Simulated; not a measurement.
Values are calculated unless marked as measured or tabulated.
Lv, 116 electrons, occupied as [Rn] 5f14 6d10 7s2 7p4 (a chosen configuration; the ground configuration is not known).

Code: a radial shooting solver on a logarithmic mesh with Libxc functionals. Model: scalar-relativistic Kohn-Sham, SCAN, spin-polarised, spherical densities, finite nucleus; open shells are filled with parallel spins first (spin-orbit coupling, left out, can overturn this in heavy ions); meta-GGA in the generalised Kohn-Sham scheme; Fermi nuclear charge, rms radius 6.12 fm (estimated from 0.836 A^(1/3) + 0.57 fm).

Energy parts (hartree):
part                        energy
total                  -51653.0250
kinetic                 70734.4480
electron-nucleus      -139765.2901
Hartree                 18109.2241
exchange-correlation     -731.4070

Orbitals (lengths in bohr, moments of r in powers of bohr; <r^-3> diverges for s and p1/2; r(max) is where P^2 peaks):
orbital  occ.  eigenvalue (hartree)    r(max)      <r^4>  <r^-3>
1s up       1             -7798.040  0.004745  4.918e-08       -
1s down     1             -7798.040  0.004745  4.918e-08       -
2s up       1             -1619.012   0.03185  5.816e-06       -
2s down     1             -1619.012   0.03185  5.816e-06       -
2p up       3             -1182.389   0.03031  7.700e-06  138500
2p down     3             -1182.388   0.03031  7.700e-06  138500
3s up       1             -438.7872   0.09297  0.0002092       -
3s down     1             -438.7864   0.09297  0.0002092       -
3p up       3             -322.7180    0.1029  0.0003325   37070
3p down     3             -322.7173    0.1029  0.0003325   37070
3d up       5             -257.4114   0.08575  0.0002732    3060
3d down     5             -257.4107   0.08575  0.0002732    3060
4s up       1             -128.3085    0.2067   0.003885       -
4s down     1             -128.3078    0.2067   0.003885       -
4p up       3             -90.79599    0.2344   0.006642   10940
4p down     3             -90.79550    0.2344   0.006642   10940
4d up       5             -65.89047    0.2376   0.008139   857.2
4d down     5             -65.88982    0.2376   0.008139   857.2
4f up       7             -43.52617    0.1999   0.007245   200.7
4f down     7             -43.52538    0.1999   0.007245   200.7
5s up       1             -34.76008    0.4103    0.05489       -
5s down     1             -34.76022    0.4103    0.05491       -
5p up       3             -22.21586    0.4752     0.1030    3194
5p down     3             -22.21786    0.4752     0.1030    3193
5d up       5             -12.98640    0.5205     0.1719   225.7
5d down     5             -12.98810    0.5205     0.1720   225.7
5f up       7              -4.64412    0.5648     0.3590   40.74
5f down     7              -4.64318    0.5647     0.3597   40.74
6s up       1              -6.97981    0.8021     0.8705       -
6s down     1              -6.98745    0.8022     0.8767       -
6p up       3              -3.46911    0.9744      2.173   688.2
6p down     3              -3.48344    0.9755      2.177   685.7
6d up       5              -0.97599     1.213      8.298   32.66
6d down     5              -0.97803     1.208      7.928   33.14
7s up       1              -0.80166     1.753      30.98       -
7s down     1              -0.77914     1.752      28.52       -
7p up       3              -0.22293     2.493      164.1   64.26
7p down     1              -0.17339     2.442      182.8   66.50

The highest occupied level is 7p down at -4.718 eV. Spin moment in Bohr magnetons: 2. Summed over all electrons, <r^2> = 95.68 bohr^2, which gives a Langevin (diamagnetic) susceptibility term of -75.8 x 10^-6 cm^3/mol. The spin density at the nucleus is -147.4 e/bohr^3 (1s -3.2, 2s 1.5, 3s 3.2, 4s 4.5, 5s 15.7, 6s 48.5, 7s -217.6). The density falls to 0.001 e/bohr^3 at r = 4.86 bohr.

The run behind this took 0.72 s (wall time) on one thread (processor not recorded).
